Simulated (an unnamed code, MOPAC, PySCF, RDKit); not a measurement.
Dimer: H2O (SMILES O) (first 3 atoms) with CHF3 (SMILES FC(F)F); geometry from B3LYP-D3(BJ)/def2-TZVP, rigid monomers moved along the line of their centres of mass till O1···H8 is 2.51 Å.
(charge 0, multiplicity 1):
```xyz
8

O      0.20833    -0.05705     0.03326
H      0.33080     0.77345    -0.43858
H      0.69397    -0.71782    -0.47160
F      0.61971     1.13879     3.99519
C      0.22821    -0.09155     3.61765
F     -0.89503    -0.39519     4.28958
F      1.18352    -0.96308     3.98795
H      0.06799    -0.13045     2.54113
```

Counterpoise-corrected where a basis set is named; no monomer relaxation. Rows marked so take none. RDKit's UFF carries no charges.

Cores are frozen in the correlated methods. CBS(a, b) extrapolates the correlation energy as X⁻³ and adds the Hartree–Fock energy of set b. Rows in 6-31G* carry no dispersion term and start afresh at each structure (6-31G* with six Cartesian d functions). MP2/6-31G* freezes PySCF's default core. The state that PM6, PM7 reach isn't checked; PM7 holds dispersion and hydrogen-bond terms.

The values were computed with the unnamed code (Gaussian orbitals); MOPAC for PM6, PM7 (differences of heats of formation); PySCF for 6-31G* rows, the dispersion terms; RDKit for the force fields. Each number belongs to the level named beside it.

| level | interaction energy (meV) |
|---|---|
| UFF | 4.4 |
| PM6 | -114.6 |
| PM7 | -132.7 |
| HF/6-31G* | -145.3 |
| r2SCAN/def2-TZVPPD | -119.9 |
| PBE0-D4/def2-TZVPPD | -142.9 |
| MP2/6-31G* (no counterpoise) | ? |
| CCSD/aug-cc-pVDZ | -130.9 |
| MP2/CBS(aug-cc-pVDZ, aug-cc-pVTZ) + ΔCCSD(T)/aug-cc-pVDZ | ? |

### Question
Fill in the missing entries.

### Answer

- MP2/6-31G* (no counterpoise), interaction energy (meV): -182.6
- MP2/CBS(aug-cc-pVDZ, aug-cc-pVTZ) + ΔCCSD(T)/aug-cc-pVDZ, interaction energy (meV): -139.1

The unnamed code is a program for electronic structure.
